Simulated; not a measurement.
The numbers below are computed, except where a source is named.
Neutral aluminium, configuration [Ne] 3s1.5 3p1 4p0.5 (fractional occupations, a model configuration).

Code: a radial shooting solver on a logarithmic mesh with Libxc functionals. Model: Dirac Kohn-Sham, PBE, spin-unpolarised, spherical densities, point nucleus; open shells fill j = l - 1/2 first.

Energy parts (eV):
| part | energy |
|---|---|
| total | -6599.514 |
| kinetic | 6614.149 |
| electron-nucleus | -15747.822 |
| Hartree | 3033.228 |
| exchange-correlation | -499.069 |

Orbitals (lengths in bohr, moments of r in powers of bohr; r(90%) holds 90 % of the orbital's charge):
orbital  occ.  eigenvalue (eV)  r(90%)     <r>
1s1/2       2        -1514.540   0.215  0.1202
2s1/2       2        -111.5789   0.990  0.6258
2p1/2       2         -73.3492    1.02  0.6015
2p3/2       4         -72.9075    1.02  0.6037
3s1/2     1.5         -10.2162    3.71   2.446
3p1/2       1          -4.7820    4.86   3.109
3p3/2       0          -4.7615    4.87   3.116
4s1/2       0          -1.3039    13.1   8.775
4p1/2     0.5          -0.7296    16.9   11.77
4p3/2       0          -0.7284    16.9   11.78
3d3/2       0          -0.4334    17.9   11.59
3d5/2       0          -0.4334    17.9   11.59

The highest occupied level is 4p1/2 at -0.730 eV. The configuration is held as typed, so some empty levels lie below it. Summed over all electrons, <r^2> = 103.0 bohr^2, which gives a Langevin (diamagnetic) susceptibility term of -81.6 x 10^-6 cm^3/mol.

Timing: the calculation behind this needed 0.16 s of wall time on one thread (processor not recorded).
